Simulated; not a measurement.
Z-matrix (Å, degrees):
```
B
F 1 1.4242
F 1 1.4242 2 114.71
```
Charge -1, spin multiplicity 3.

All values below come from frozen-core CCSD(T)/aug-cc-pVTZ // B3LYP-D3(BJ)/def2-SVPD.

The HF energy is -223.65376 Ha. The MP2 correlation energy is -0.60126 Ha.

Question: Estimate the CCSD correlation energy, the (T) correction, the total energy and the T1 diagnostic.

Answer: 
| Property | Value |
|---|---|
| CCSD correlation energy | -0.60243 Ha |
| (T) correction | -0.02093 Ha |
| CCSD(T) total energy | -224.27713 Ha |
| T1 diagnostic | 0.017 |
